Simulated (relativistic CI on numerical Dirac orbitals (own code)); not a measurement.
## One change at a time: Db¹⁰²⁺

Base calculation: Dirac-Coulomb-Breit CI, KLI orbitals optimised for each configuration, model QED (radiative potential, 1s self-energy scaled to tabulated hydrogen-like ionisation energies), unscaled Slater integrals.

Configurations in the expansion (outside the closed core 1s2): 2s, 2p, 3s, 3p, 3d, 4s, 4p, 4d, 4f, 5s, 5p, 5d, 5f, 5g. Levels of other configurations are missing.

Variants: (1) valence Slater integrals scaled by 0.9; (2) Breit term removed. Shifts of the energy above 2s 2S_1/2, in eV, for the lowest level and the first level of each name with at least 55 % of one term (blank where a level changes its place among those of its configuration and J or its character, or is not in the variant):

| Level | Base | Δ(1) | Δ(2) |
| --- | --- | --- | --- |
| 2s 2S_1/2 | 0.0 | 0.0 | 0.0 |
| 2p 2P°_1/2 | 333.0 | 0.0 | -62.6 |
| 2p 2P°_3/2 | 8533.2 | 0.0 | +20.4 |
| 3s 2S_1/2 | 26609.3 | 0.0 | +41.5 |
| 3p 2P°_1/2 | 26689.0 | 0.0 | +27.3 |
| 3p 2P°_3/2 | 29143.0 | 0.0 | +45.8 |
| 3d 2D_3/2 | 29150.1 | 0.0 | +56.0 |
| 3d 2D_5/2 | 29709.1 | 0.0 | +56.5 |
| 4s 2S_1/2 | 35503.0 | 0.0 | +50.7 |
| 4p 2P°_1/2 | 35533.4 | 0.0 | +45.3 |
| 4p 2P°_3/2 | 36550.8 | 0.0 | +52.1 |
| 4d 2D_3/2 | 36554.2 | 0.0 | +56.3 |
| 4f 2F°_5/2 | 36792.5 | 0.0 | +56.7 |
| 4d 2D_5/2 | 36792.9 | 0.0 | +56.6 |
| 4f 2F°_7/2 | 36903.9 | 0.0 | +56.7 |
| 5s 2S_1/2 | 39458.0 | 0.0 | +53.7 |
| 5p 2P°_1/2 | 39472.8 | 0.0 | +51.2 |
| 5p 2P°_3/2 | 39984.8 | 0.0 | +54.4 |
| 5d 2D_3/2 | 39986.6 | 0.0 | +56.5 |
| 5f 2F°_5/2 | 40108.7 | 0.0 | +56.7 |
| 5d 2D_5/2 | 40108.9 | 0.0 | +56.6 |
| 5g 2G_7/2 | 40166.1 | 0.0 | +56.7 |

At this charge energies of transitions that change n are usually good to better than 1 %, and those within a shell (Δn = 0) to a few per cent.

Ionisation energy from the two ground configurations alone: base 46005.9 eV; Breit term removed 46062.9 eV.

Run times: 3 timed runs behind this took 0.15 to 0.65 s of wall time each, on one thread (processor not recorded).
